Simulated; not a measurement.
A set of 12 reactions (ligand exchange), with CCSD(T)/CBS values in kJ/mol:

```
                                                                                  reaction      ΔE
                                       `[NH2][GaH][CH]=O` + HBr → `[NH2][GaH][Br]` + `C=O`  -158.1
                                   `B[Si](O)(O)F` + `O[SiH3]` → `O[Si](O)(F)O[SiH3]` + BH₃  -160.9
`C[N]([SiH2]Cl)[GeH2][Cl]` + `N[Si](F)(F)Cl` → `F[Si](F)(Cl)[NH][GeH2][Cl]` + `CN[SiH2]Cl`     0.7
                                                     `O[SiH2]PO` + H₂S → `OPS` + `O[SiH3]`   -20.7
                                                `C#[C][InH2]` + HCl → `[Cl][InH2]` + `C#C`   -99.3
                           `FC[SiH2][AlH][Cl]` + `N=C=O` → `O=C=[N][AlH][Cl]` + `FC[SiH3]`  -116.1
                                    `B[Si@@H]1C[C@H]1F` + HCl → `F[C@H]1C[Si@@H]1Cl` + BH₃   -83.4
                                                         `CCB(C)F` + H₂S → `CCB(F)S` + CH₄   -71.4
                                    `O[SiH2][SiH](O)S` + CH₃OH → `CO[SiH](O)[SiH2]O` + H₂S   -32.4
                         `C[CH2][AlH][CH2]N` + `O[SiH3]` → `C[CH2][AlH][O][SiH3]` + CH₃NH₂  -187.7
                      `BC(=C)C` + `[CH3][GeH]([NH2])[F]` → `B[NH][GeH]([CH3])[F]` + `C=CC`  -119.0
                                                   `N[SiH](N)S` + H–F → `N[SiH](N)F` + H₂S   -92.0
```

Isolated molecules relaxed with PBE0-D4/def2-TZVP; ΔE leaves out vibrations. CCSD(T)/CBS adds triple-zeta CCSD(T) − MP2 to the extrapolated MP2 energy (def2 sets, frozen cores). This one scheme is used for every species. Functionals use def2-TZVPP. B3LYP here is the variant with VWN-RPA as its local correlation; programs differ in this. Elements past krypton have def2 core potentials. For Br, Ga, Ge, In outer-core shells are correlated without core-valence functions, which leaves a few kJ/mol of doubt a bond. Scalar relativity is left out up to krypton. Each species was taken in one conformer, which may not be the lowest. Close contacts that the SMILES don't draw, and that count in the energies: Al···F 2.02 Å in `FC[SiH2][AlH][Cl]`.

Task: Give the mean, mean absolute and largest difference (level minus CCSD(T)/CBS, kJ/mol) for: PBE-D4, PBE0-D4, B3LYP-D4, ωB97M-V, B2PLYP, PBE, r2SCAN, PBE0, CCSD/def2-TZVPP, HF/def2-QZVPP, MP2/def2-QZVPP, SCS-MP2/def2-QZVPP, HF/CBS(def2), MP2/CBS(def2). (Estimate.)

Result: the program gave:
```json
{"level": "PBE-D4", "mean": "10.1", "mean absolute": "11.5", "largest": "27.8"}
{"level": "PBE0-D4", "mean": "4.9", "mean absolute": "6.1", "largest": "13.8"}
{"level": "B3LYP-D4", "mean": "-1.5", "mean absolute": "3.1", "largest": "-5.2"}
{"level": "ωB97M-V", "mean": "-0.8", "mean absolute": "1.9", "largest": "-5.8"}
{"level": "B2PLYP", "mean": "-3.5", "mean absolute": "3.6", "largest": "-11.0"}
{"level": "PBE", "mean": "9.2", "mean absolute": "11.1", "largest": "31.8"}
{"level": "r2SCAN", "mean": "0.7", "mean absolute": "4.1", "largest": "12.8"}
{"level": "PBE0", "mean": "4.1", "mean absolute": "5.6", "largest": "17.5"}
{"level": "CCSD/def2-TZVPP", "mean": "-2.2", "mean absolute": "4.5", "largest": "-9.1"}
{"level": "HF/def2-QZVPP", "mean": "-18.5", "mean absolute": "19.6", "largest": "-43.1"}
{"level": "MP2/def2-QZVPP", "mean": "-2.9", "mean absolute": "4.7", "largest": "-10.3"}
{"level": "SCS-MP2/def2-QZVPP", "mean": "-5.1", "mean absolute": "5.6", "largest": "-14.7"}
{"level": "HF/CBS(def2)", "mean": "-18.6", "mean absolute": "19.7", "largest": "-43.1"}
{"level": "MP2/CBS(def2)", "mean": "-2.8", "mean absolute": "4.9", "largest": "-10.9"}
```

The largest T1 diagnostic in the set is 0.018, for `N=C=O` (customary mark 0.02).

CCSD(T)/CBS is a level of theory with its own doubt, and the functionals carry their triple-zeta basis error, so these figures describe this set and don't rank the functionals.

Wall-clock times of runs on species here (2 to 15 atoms): PBE-D4/def2-TZVPP single point (41 runs), 0.2 to 4.1 s each on 2 to 4 threads, plus one NVIDIA H100 GPU for 3 of the runs; B3LYP-D4/def2-TZVPP single point (41 runs), 0.25 to 8 s each on 2 to 4 threads, plus one NVIDIA H100 GPU for 3 of the runs; CCSD(T)/def2-QZVPP single point (12 runs), 0.75 to 87 s each on 2 to 4 threads, plus one NVIDIA H100 GPU for one of the runs; wB97M-V/def2-TZVPP single point (41 runs), 0.55 to 74 s each on 2 to 4 threads, plus one NVIDIA H100 GPU for 3 of the runs; PBE0-D4/def2-TZVP relaxation (41 runs), 0.6 s to 3.8 min each on 2 to 4 threads, plus one NVIDIA H100 GPU for 3 of the runs; PBE0-D4/def2-TZVP vibrational analysis (33 runs), 1.2 s to 4.8 min each on 2 to 4 threads. They ran on various AMD EPYC, Arm Neoverse and Intel Xeon processors (where recorded). Some hosts and some GPUs were shared, and the program was a development build.
